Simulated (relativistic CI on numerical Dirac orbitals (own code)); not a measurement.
**Level scheme of Mc109+**

Calculated at this level of theory: Dirac-Coulomb-Breit CI, orbitals from a KLI potential per configuration, QED by a radiative potential, unscaled Slater integrals (own radial code, finite nucleus).

CI space (outside the closed core 1s2): 2s2.2p2, 2s.2p3, 2p4, 2s2.2p.3s, 2s2.2p.3p, 2s2.2p.3d, 2p3.3s, 2s.2p2.3s, 2p3.3p, 2s2.2p.4s, 2p3.3d, 2s.2p2.3p, 2s2.2p.4p, 2s2.3s2, 2s2.2p.4d, 2s2.2p.4f, 2s.2p2.3d, 2s2.3s.3p, 2s2.3s.3d, 2s2.2p.5s, 2s2.3p2, 2s2.2p.5p, 2s2.2p.5d, 2s2.2p.5f, 2s2.2p.5g, 2s2.3p.3d, 2s2.3d2, 2s.2p.3s2, 2s.2p2.4s, 2s.2p.3s.3p, 2s.2p2.4p, 2s.2p2.4d, 2s.2p2.4f, 2s.2p.3s.3d, 2s.2p.3p2, 2s.2p.3p.3d. Levels of other configurations are missing.

The lowest level is 2s2.2p2 3P_0, with 67 % of that term; Hund's rules for 2s2.2p2 give 3P with J = 0, in agreement.

```
No.  Configuration  Term  J   E (Ry)    %  Landé g  Lifetime (s)    jj configuration (%)
  1        2s2.2p2    3P  0     0.00   67                                  2p1/2^2 (100)
  2        2s2.2p2    3P  1   961.74  100    1.424      9.22e-14       2p1/2 2p3/2 (100)
  3        2s2.2p2    1D  2   962.24   66    1.060      2.17e-12       2p1/2 2p3/2 (100)
  4         2s.2p3   3P°  2  1000.35   50    1.399      5.63e-12          2s 2p3/2 (100)
  5         2s.2p3   1P°  1  1013.30   33    1.085      5.66e-16          2s 2p3/2 (100)
  6        2s2.2p2    3P  2  1935.84   66    1.240      2.39e-14            2p3/2^2 (99)
  7        2s2.2p2    1S  0  1945.18   66               2.33e-14            2p3/2^2 (99)
  8         2s.2p3   5S°  2  1961.83   52    1.495      2.22e-15  2s 2p1/2 2p3/2^2 (100)
  9         2s.2p3   3D°  3  1964.13  100    1.221      2.35e-15  2s 2p1/2 2p3/2^2 (100)
 10         2s.2p3   3P°  0  1977.04  100               7.32e-16  2s 2p1/2 2p3/2^2 (100)
 11         2s.2p3   1D°  2  1979.28   74    0.977      3.75e-16  2s 2p1/2 2p3/2^2 (100)
 12         2s.2p3   3S°  1  1979.64   38    1.241      4.36e-16  2s 2p1/2 2p3/2^2 (100)
 13         2s.2p3   3P°  1  1979.79   46    1.212      5.56e-16  2s 2p1/2 2p3/2^2 (100)
 14            2p4    3P  2  2020.57   66    1.243      3.84e-16            2p3/2^2 (99)
 15            2p4    1S  0  2030.02   66               3.71e-16            2p3/2^2 (99)
 16      2s2.2p.3s   3P°  0  2434.83  100               3.83e-16          2p1/2 3s (100)
 17      2s2.2p.3s   3P°  1  2434.88   67    1.226      3.35e-16          2p1/2 3s (100)
 18      2s2.2p.3p    3D  1  2444.33   74    0.559      2.43e-14       2p1/2 3p1/2 (100)
 19      2s2.2p.3p    3P  0  2454.41   65               8.27e-15        2p1/2 3p1/2 (97)
 20      2s.2p2.3s    5P  1  2471.49   38    1.901      3.80e-16     2s 2p1/2^2 3s (100)
 21      2s.2p2.3s    3P  0  2479.25   65               4.04e-16      2s 2p1/2^2 3s (97)
 22      2s.2p2.3p   3P°  1  2483.03   33    1.233      2.13e-16  2s 2p1/2^2 3p1/2 (100)
 23      2s.2p2.3p   3P°  0  2483.93   55               1.93e-14  2s 2p1/2^2 3p1/2 (100)
 24      2s2.2p.3p    3D  2  2732.54   50    1.098      3.85e-15       2p1/2 3p3/2 (100)
 25      2s2.2p.3p    3P  1  2732.86   50    1.488      4.04e-15       2p1/2 3p3/2 (100)
 26      2s2.2p.3d   3F°  2  2740.25   75    0.697      5.70e-16       2p1/2 3d3/2 (100)
 27      2s2.2p.3d   3D°  1  2742.11   50    0.821      6.20e-17       2p1/2 3d3/2 (100)
 28      2s.2p2.3p   3P°  2  2769.46   38    1.435      3.90e-15  2s 2p1/2^2 3p3/2 (100)
 29      2s.2p2.3p   3D°  1  2770.86   28    1.149      6.38e-16  2s 2p1/2^2 3p3/2 (100)
 30      2s.2p2.3d    3D  2  2777.37   30    1.037      5.09e-16  2s 2p1/2^2 3d3/2 (100)
```

Energies count from the lowest computed level; ° marks odd parity; lifetimes are radiative, by E1, M1, E2, M2 decay to levels of this space only. Filled j subshells are mostly left out of the jj labels.

The mean weight of the leading LS term, summed over parents, in these 30 levels is 60 %, and that of the leading jj configuration (from the same eigenvectors) 100 %, so jj coupling describes them better and the LS labels are nominal.

At this charge energies of transitions that change n are usually good to better than 1 %, and those within a shell (Δn = 0) to a few per cent.

LS names give the leading component of a level, which can be under half, so a name can repeat, a term be missing and a line seem to break the LS rules.

The calculation behind this took 4.3 s on one thread (processor not recorded).
